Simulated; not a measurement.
Values are calculated unless marked as measured or tabulated.
Q: Species: Pu+. Configuration: [Rn] 5f6 7s1. Level of theory: Dirac Kohn-Sham, BLYP, spin-unpolarised, spherical densities, point nucleus; open shells are shared between the two j in proportion to 2j + 1 (a radial shooting solver on a logarithmic mesh with Libxc functionals).

Spin-orbit splittings of the eigenvalues, e(l+1/2) - e(l-1/2), with zeta = 2 splitting/(2l+1) and mean radii in bohr:

shell  occ.  splitting (eV)  zeta (eV)  <r> j=l-1/2  <r> j=l+1/2
2p        6            4266       2844      0.04412      0.05463
3p        6           988.6      659.1       0.1336       0.1525
3d       10           198.0      79.19       0.1313       0.1369
4p        6           260.6      173.7       0.3069       0.3440
4d       10           47.54      19.02       0.3398       0.3508
4f       14           12.62      3.606       0.3380       0.3433
5p        6           63.35      42.23       0.6639       0.7436
5d       10           9.403      3.761       0.8283       0.8565
5f        6               ?          ?        1.394        1.454
6p        6           9.895      6.597        1.593        1.853
6d        0          0.5278     0.2111        3.008        3.181
7p        0          0.9246     0.6164        4.665        5.314

Estimate the 5f splitting.

A: 1.018 eV (zeta = 0.2908 eV).

Run time: the calculation behind this took 0.23 s of wall time on one thread (processor not recorded).
